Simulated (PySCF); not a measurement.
Start geometry of `[O+]#[C-]->[Pd](<-[PH3])(<-[PH3])<-[PH3]` (Pd(PH3)3(CO)) from GFN2-xTB (Å):
```
atom  x, y, z in Å
Pd1   -0.231   -0.583   -0.218
P2    -0.185   -0.325    2.179
H3     0.401    0.612    2.972
H4     0.428   -1.375    2.903
H5    -1.351   -0.277    2.888
P6     2.025   -0.274   -0.910
H7     2.893   -1.383   -0.673
H8     3.075    0.637   -0.584
H9     2.346   -0.220   -2.194
P10   -1.279    1.614   -0.861
H11   -2.639    1.815   -0.576
H12   -1.425    1.887   -2.222
H13   -1.030    2.970   -0.638
C14   -1.268   -2.091   -0.853
O15   -1.792   -3.081   -1.171
```

What comes out of this run: PySCF 2.14.0, PBE0-D3(BJ)/def2-SVP geometry optimisation, gas phase, def2 core potentials past Kr?

```
atom  x, y, z in Å
Pd1   -0.3103   -0.4921   -0.2033
P2    -0.2000   -0.3381    2.1632
H3     0.4791    0.7118    2.8514
H4     0.3872   -1.3791    2.9396
H5    -1.3785   -0.2490    2.9603
P6     1.9481   -0.4022   -0.9074
H7     2.8276   -1.4970   -0.6651
H8     2.8793    0.5887   -0.4736
H9     2.2886   -0.2800   -2.2862
P10   -1.2480    1.5812   -0.8797
H11   -2.6028    1.9089   -0.5815
H12   -1.3376    1.9440   -2.2550
H13   -0.7337    2.8453   -0.4626
C14   -1.2483   -2.0475   -0.8713
O15   -1.7834   -2.9711   -1.2849
```

The energy falls by 46.1 kJ/mol over 11 energy and gradient evaluations, the largest force component goes from 0.0536 to 3.7e-04 Eh/bohr, and the atoms move by 0.134 Å rms after alignment. The bond that changes most is Pd1–P10 (ends: palladium bonded to C and 3 P; phosphorus bonded to Pd and 3 H), which shortens by 0.145 Å. Bonds longer at the end by more than 0.005 Å: 7 of 14; shorter: 4. Among the angles that change most is Pd1–P10–H13, from 137.0° to 123.2°. Rotational constants go from 955.3, 871.8, 859.0 to 977.1, 905.9, 901.6 MHz. The orientation of the end geometry is arbitrary; only internal coordinates are fixed.

The run used 158 basis functions and 81 SCF cycles in all. Hardware: one thread of an Arm Neoverse V1 (shared host). Cost: 2.8 min, 0.64 GiB resident at most.

PBE0-D3(BJ)/def2-SVP frequencies: not computed here.
